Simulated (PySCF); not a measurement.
C$_{4}$H$_{5}$ (SMILES [CH-]=C1CC1), charge -1, singlet, at a GFN2-xTB geometry.

Here is a job for PySCF.
```python
from pyscf import gto, scf, mp

mol = gto.M(
    atom='''
C    -0.004777   -0.008469    0.427331
C    -0.001740   -0.769514   -0.833853
C     0.020257    0.754235   -0.884483
C    -0.020486   -0.113090    1.733287
H    -0.907818   -1.268940   -1.192104
H     0.897518   -1.294348   -1.172425
H     0.936283    1.226025   -1.251408
H    -0.873917    1.251501   -1.271141
H    -0.011584    0.906790    2.233392
''',
    basis='aug-cc-pvdz',
    charge=-1,
    spin=0,
    verbose=4,
)

mf = scf.RHF(mol)
mf.kernel()

pt = mp.MP2(mf, frozen=4)
pt.kernel()
print('E(MP2) = %.10f' % pt.e_tot)
mf.analyze()
```

Problem. Give the MP2 correlation energy at the level MP2/aug-cc-pVDZ (PySCF).

Solution. -0.5750 Eh

Problem. What SCF-reference HOMO energy does MP2/aug-cc-pVDZ give?

Solution. -1.93 eV

Problem. What is the computed total energy (MP2/aug-cc-pVDZ)?

Solution. -154.8120 Eh

Problem. Estimate the SCF-reference HOMO-LUMO gap that MP2/aug-cc-pVDZ returns for this input.

Solution. 5.81 eV. The LUMO of this anion lies above zero, so it is an unbound level whose energy is set by the basis: more diffuse functions would lower it and shrink the gap.
